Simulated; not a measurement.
C2H6O2, charge +1, doublet (typed; the unrestricted solution is spin-contaminated), at a GFN2-xTB geometry (a state made from the parent by changing its charge; the spin is typed, not shown lowest); SVWN5/STO-3G.

Here is a job for the program.
Input:
```yaml
crystal:
  periodic: [false, false, false]
  atoms:
    - {symbol: O, position_ang: [1.25431515, -0.28807363, 0.47898233]}
    - {symbol: C, position_ang: [0.64901850, 0.65692133, -0.31971060]}
    - {symbol: C, position_ang: [-0.83732322, 0.33299899, -0.41881992]}
    - {symbol: O, position_ang: [-1.23504199, -0.76109848, 0.26406074]}
    - {symbol: H, position_ang: [2.20557599, -0.14585560, 0.58824908]}
    - {symbol: H, position_ang: [0.79090590, 1.68297447, 0.07548486]}
    - {symbol: H, position_ang: [1.10066030, 0.69215706, -1.33157751]}
    - {symbol: H, position_ang: [-1.46545157, 1.19793153, -0.09913407]}
    - {symbol: H, position_ang: [-1.16124329, 0.22485462, -1.48100312]}
    - {symbol: H, position_ang: [-0.49480433, -1.19820709, 0.73481933]}
basis:
  gaussian:
    orbitals: STO-3G
    occupation: {up: {"A'": 14, "A''": 3}, down: {"A'": 13, "A''": 3}}
hamiltonian:
  xc: {name: SVWN5}
total_charge: 1
magnetization: {spin_polarized: true, initial_magnetization: 1}
```

### Question
Write the output that the program gives for this input, abridged.

### Answer

```
Functional definition: SVWN5
the irreps are read with x along [0.984, 0.102, 0.145], y along [0.000, -0.818, 0.576] and z along [0.177, -0.567, -0.805] of the geometry given
371 factors; integrals over basis functions are off by at most 3.7e-5 eV
mean field evaluation 1: about -6112.0663 eV, gradient 1.9e1 eV
mean field evaluation 2: about -6114.5339 eV, gradient 5.5e0 eV
mean field evaluation 4: about -6114.8771 eV, gradient 2.8e0 eV
mean field evaluation 8: about -6115.1900 eV, gradient 1.6e-4 eV
mean field -6115.18995196 eV, -224.7290857099 hartree, gradient 9.7e-6 eV, S^2 1.623463; 0 other end points of the search recorded, 0 dependent functions left out
reference -6115.18997332 eV, -224.7290864948 hartree; 17, 16 occupied and 9, 10 virtual orbitals, 371 factors
Total energy: -6115.18997332 eV, -224.7290864948 hartree
```
